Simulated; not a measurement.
Values are calculated unless marked as measured or tabulated.
Species: the uranium ion U4+. Configuration: [Rn] 5f2. Code: a radial shooting solver on a logarithmic mesh with Libxc functionals. Model: Dirac Kohn-Sham, LDA (Slater exchange, Perdew-Wang correlation), spin-unpolarised, spherical densities, finite nucleus; open shells fill j = l - 1/2 first; Fermi nuclear charge, rms radius 5.8571 fm. Some entries of the table are withheld. Estimate them.

orbital  occ.  eigenvalue (eV)  <r> (bohr)
1s1/2       2        -115598.9     0.01367
2s1/2       2        -21624.66     0.05659
2p1/2       2              (1)     0.04578
2p3/2       4              (2)     0.05600
3s1/2       2        -5487.520      0.1473
3p1/2       2        -5143.836      0.1383
3p3/2       4        -4263.289      0.1567
3d3/2       4        -3707.982         (3)
3d5/2       6        -3529.113         (4)
4s1/2       2        -1425.838      0.3203
4p1/2       2        -1270.001      0.3184
4p3/2       4        -1040.156      0.3551
4d3/2       4        -788.9186      0.3518
4d5/2       6        -746.6151      0.3628
4f5/2       6        -416.1730      0.3520
4f7/2       8        -405.1491      0.3575
5s1/2       2        -346.8629      0.6674
5p1/2       2        -286.0234         (5)
5p3/2       4        -231.2074         (6)
5d3/2       4        -141.4780      0.8651
5d5/2       6        -133.3113      0.8929
6s1/2       2         -83.9793       1.445
6p1/2       2         -65.6749         (7)
6p3/2       4         -55.7071         (8)
5f5/2       2         -40.2333       1.317
5f7/2       0         -39.2571       1.344
6d3/2       0         -33.4041       2.301
6d5/2       0         -32.3510       2.368
7s1/2       0         -30.4036       3.019

Answer. 
(1) 2p1/2 eigenvalue (eV): -20882.31
(2) 2p3/2 eigenvalue (eV): -17059.65
(3) 3d3/2 <r> (bohr): 0.1351
(4) 3d5/2 <r> (bohr): 0.1405
(5) 5p1/2 <r> (bohr): 0.6938
(6) 5p3/2 <r> (bohr): 0.7730
(7) 6p1/2 <r> (bohr): 1.591
(8) 6p3/2 <r> (bohr): 1.786

The run behind this needed 0.26 s of wall time on one thread (processor not recorded).
